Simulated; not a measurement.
Mo IV, configuration [Kr] 4d2 5p1 (not the ground configuration).

Method: scalar-relativistic Kohn-Sham, LDA (Slater exchange, Perdew-Wang correlation), spin-polarised, spherical densities, finite nucleus; open shells are filled with parallel spins first (spin-orbit coupling, left out, can overturn this in heavy ions); Fermi nuclear charge, rms radius 4.4091 fm; computed with a radial shooting solver on a logarithmic mesh with Libxc functionals.

Energy parts (hartree):
part                       energy
total                 -4042.09063
kinetic                4166.57231
electron-nucleus      -9691.42419
Hartree                1600.75343
exchange-correlation   -117.99218

Orbitals (lengths in bohr, moments of r in powers of bohr; r(max) is where P^2 peaks):
[
 {"orbital": "1s up", "occ.": "1", "eigenvalue (hartree)": "-728.8603", "r(max)": "0.02290", "<r>": "0.03521"},
 {"orbital": "1s down", "occ.": "1", "eigenvalue (hartree)": "-728.8592", "r(max)": "0.02290", "<r>": "0.03521"},
 {"orbital": "2s up", "occ.": "1", "eigenvalue (hartree)": "-104.2166", "r(max)": "0.1298", "<r>": "0.1539"},
 {"orbital": "2s down", "occ.": "1", "eigenvalue (hartree)": "-104.2054", "r(max)": "0.1298", "<r>": "0.1539"},
 {"orbital": "2p up", "occ.": "3", "eigenvalue (hartree)": "-93.39076", "r(max)": "0.1036", "<r>": "0.1340"},
 {"orbital": "2p down", "occ.": "3", "eigenvalue (hartree)": "-93.38163", "r(max)": "0.1036", "<r>": "0.1340"},
 {"orbital": "3s up", "occ.": "1", "eigenvalue (hartree)": "-18.90628", "r(max)": "0.3840", "<r>": "0.4297"},
 {"orbital": "3s down", "occ.": "1", "eigenvalue (hartree)": "-18.89750", "r(max)": "0.3841", "<r>": "0.4296"},
 {"orbital": "3p up", "occ.": "3", "eigenvalue (hartree)": "-15.35967", "r(max)": "0.3773", "<r>": "0.4311"},
 {"orbital": "3p down", "occ.": "3", "eigenvalue (hartree)": "-15.35008", "r(max)": "0.3773", "<r>": "0.4310"},
 {"orbital": "3d up", "occ.": "5", "eigenvalue (hartree)": "-9.57236", "r(max)": "0.3218", "<r>": "0.4153"},
 {"orbital": "3d down", "occ.": "5", "eigenvalue (hartree)": "-9.55988", "r(max)": "0.3218", "<r>": "0.4151"},
 {"orbital": "4s up", "occ.": "1", "eigenvalue (hartree)": "-3.76574", "r(max)": "0.9825", "<r>": "1.090"},
 {"orbital": "4s down", "occ.": "1", "eigenvalue (hartree)": "-3.70879", "r(max)": "0.9804", "<r>": "1.086"},
 {"orbital": "4p up", "occ.": "3", "eigenvalue (hartree)": "-2.79321", "r(max)": "1.059", "<r>": "1.199"},
 {"orbital": "4p down", "occ.": "3", "eigenvalue (hartree)": "-2.73211", "r(max)": "1.056", "<r>": "1.195"},
 {"orbital": "4d up", "occ.": "2", "eigenvalue (hartree)": "-1.40272", "r(max)": "1.287", "<r>": "1.554"},
 {"orbital": "4d down", "occ.": "0", "eigenvalue (hartree)": "-1.33384", "r(max)": "1.280", "<r>": "1.547"},
 {"orbital": "5p up", "occ.": "1", "eigenvalue (hartree)": "-0.86771", "r(max)": "2.751", "<r>": "2.975"},
 {"orbital": "5p down", "occ.": "0", "eigenvalue (hartree)": "-0.80476", "r(max)": "2.782", "<r>": "3.045"}
]

The highest occupied level is 5p up at -23.612 eV. The configuration is held as typed, so some empty levels lie below it. The spin density at the nucleus is -1.669 e/bohr^3 (1s -0.105, 2s -0.395, 3s 0.038, 4s -1.208). The electron density at the nucleus is 9.227e+04 e/bohr^3 (large components only). Summed over all electrons, <r^2> = 32.01 bohr^2, which gives a Langevin (diamagnetic) susceptibility term of -25.4 x 10^-6 cm^3/mol.

Timing: the run behind this took 0.18 s on one thread (processor not recorded).
